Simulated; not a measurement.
Reactions of C4H10Si (`CC[Si]CC`).

Gas-phase electronic energies from the program, PBE0-D4/def2-TZVP geometries. CCSD(T)/CBS adds triple-zeta CCSD(T) − MP2 to the extrapolated MP2 energy (def2 sets, frozen cores). This one scheme is used for every species. Functionals use def2-TZVPP. def2 core potentials past Kr. For Ga, Sn outer-core shells are correlated without core-valence functions, which leaves a few kJ/mol of doubt a bond. Scalar relativity is left out up to krypton. Each species was taken in one conformer, which may not be the lowest.

```
                                                                           reaction  CCSD(T)/CBS(def2) (kJ/mol)
              `CC[Si]CC` + `C[O][Ga]([F])[SH]` → `CC[Si]OC` + `C[CH2][Ga]([F])[SH]`                           ?
                                      `CC[Si]CC` + `O[Si]S` → `CC[Si]S` + `CC[Si]O`                         -18
                                       `CC[Si]CC` + `O=CO` → `CCC(=O)O` + `CC[SiH]`                          -1
                            `CC[Si]CC` + `[NH2][GaH2]` → `CC[NH][GaH2]` + `CC[SiH]`                          62
                                        `CC[Si]CC` + `CCCCF` → `CC[Si]F` + `CCCCCC`                        -220
                                      `CC[Si]CC` + `ClBCl` → `CB(Cl)Cl` + `CC[Si]C`                         -67
                                      `CC[Si]CC` + `CC(C)S` → `CC[Si]C` + `CCC(C)S`                           ?
                                  `CC[Si]CC` + `CSSB(O)O` → `CC[Si]SC` + `CCSB(O)O`                        -103
`CC[Si]CC` + `[CH3][Sn]([OH])([Cl])[Cl]` → `CC[O][Sn]([CH3])([Cl])[Cl]` + `CC[SiH]`                          71
                              `CC[Si]CC` + `N[SiH](N)F` → `CN[SiH](N)F` + `CC[Si]C`                           ?
```

Task: Fill in the missing values. (Estimate.)

Result: the program gave: `CC[Si]CC` + `C[O][Ga]([F])[SH]` → `CC[Si]OC` + `C[CH2][Ga]([F])[SH]`: -97.4 kJ/mol; `CC[Si]CC` + `CC(C)S` → `CC[Si]C` + `CCC(C)S`: -13.9 kJ/mol; `CC[Si]CC` + `N[SiH](N)F` → `CN[SiH](N)F` + `CC[Si]C`: +27.9 kJ/mol.

Largest T1 diagnostic: 0.016, for `O=CO`.

Wall-clock times of runs on species here (4 to 20 atoms): PBE0-D4/def2-TZVPP single point (27 runs), 0.45 to 7.5 s each on 2 to 4 threads, plus one NVIDIA H100 GPU for 3 of the runs; PBE0-D4/def2-TZVP vibrational analysis (25 runs), 11 s to 6.8 min each on 2 to 4 threads, plus one NVIDIA H100 GPU for 2 of the runs. They ran on various AMD EPYC, Arm Neoverse and Intel Xeon processors (where recorded). Some hosts and some GPUs were shared, and the program was a development build.
